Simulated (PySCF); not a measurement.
A PySCF script (with the pyscf-properties extension) for the NMR shieldings of SMILES [SiH3]P[SiH2]C1CCC1, C4H13PSi2, on a PBE0-D3(BJ)/def2-SVP geometry:

```python
import basis_set_exchange as bse
import numpy as np
from pyscf import gto, dft
from pyscf.prop import nmr

atoms = """
Si    3.039059   -0.030476   -0.605305
P     2.382754   -1.599078    0.885182
Si    0.288601   -1.954381    0.084510
C    -0.816738   -0.509704    0.560255
C    -0.627347    0.861715   -0.140651
C    -2.159010    1.015371   -0.178316
C    -2.286757   -0.499824    0.063221
H     2.481199   -0.222381   -1.981052
H     2.605252    1.304714   -0.097259
H     4.530959   -0.056895   -0.680483
H     2.970586   -2.684765    0.162732
H     0.274748   -2.113577   -1.406577
H    -0.203664   -3.227695    0.698663
H    -0.788043   -0.379351    1.655261
H    -0.043441    1.624428    0.395361
H    -0.204466    0.755027   -1.153242
H    -2.527492    1.595575    0.681610
H    -2.609185    1.427401   -1.094249
H    -3.057885   -0.851782    0.764662
H    -2.406908   -1.051837   -0.883523
"""
names = dict.fromkeys(["Si", "P", "C", "H"], "pcSseg-1")
basis = {el: gto.basis.parse(bse.get_basis(n, elements=[el], fmt="nwchem")) for el, n in names.items()}
mol = gto.M(atom=atoms, basis=basis, charge=0, verbose=0)
mf = dft.RKS(mol, xc="GGA_XC_KT3")
mf.grids.level = 2
mf.grids.alignment = dft.numint.BLKSIZE   # the property module wants whole blocks of grid points
mf.conv_tol = 1e-9
mf.kernel()

calc = nmr.RKS(mf)   # GIAO
sigma = calc.kernel()   # uncoupled for a functional without exact exchange
for i, s in enumerate(sigma):   # ppm
    w = np.linalg.eigvalsh((s + s.T) / 2)
    print("%2d %-2s iso %8.1f  s11 %8.1f  s22 %8.1f  s33 %8.1f" % (i, mol.atom_pure_symbol(i), w.mean(), *w))
```

Task: What are the results?

Result: 
```
 0 Si iso    430.5  s11    388.2  s22    429.6  s33    473.7
 1 P  iso    625.7  s11    565.7  s22    587.6  s33    723.8
 2 Si iso    393.2  s11    349.7  s22    398.4  s33    431.6
 3 C  iso    156.9  s11    135.7  s22    161.0  s33    174.1
 4 C  iso    150.1  s11    133.0  s22    147.9  s33    169.4
 5 C  iso    153.1  s11    134.4  s22    156.7  s33    168.1
 6 C  iso    150.6  s11    132.3  s22    147.8  s33    171.8
 7 H  iso     27.2  s11     23.9  s22     25.9  s33     31.7
 8 H  iso     27.5  s11     24.1  s22     26.7  s33     31.7
 9 H  iso     27.2  s11     23.5  s22     24.7  s33     33.3
10 H  iso     30.5  s11     24.9  s22     26.8  s33     39.8
11 H  iso     27.1  s11     23.8  s22     26.3  s33     31.1
12 H  iso     26.9  s11     23.5  s22     25.4  s33     32.0
13 H  iso     29.2  s11     26.3  s22     29.7  s33     31.5
14 H  iso     29.3  s11     25.1  s22     28.5  s33     34.3
15 H  iso     29.3  s11     25.8  s22     30.1  s33     32.2
16 H  iso     29.0  s11     26.2  s22     27.0  s33     33.7
17 H  iso     29.3  s11     25.7  s22     26.1  s33     36.1
18 H  iso     29.2  s11     25.8  s22     26.4  s33     35.5
19 H  iso     29.3  s11     26.4  s22     28.7  s33     32.7
```

These numbers come from an equivalent density-fitted implementation of the same equations, which agrees with the script to about 0.01 ppm for H and up to a few tenths of a ppm for heavy atoms, so last digits may differ.

Size and cost of the density-fitted run: 205 basis functions, 2.3 min wall time on 1 thread of an Intel Xeon, shared host; peak memory 1 GiB.
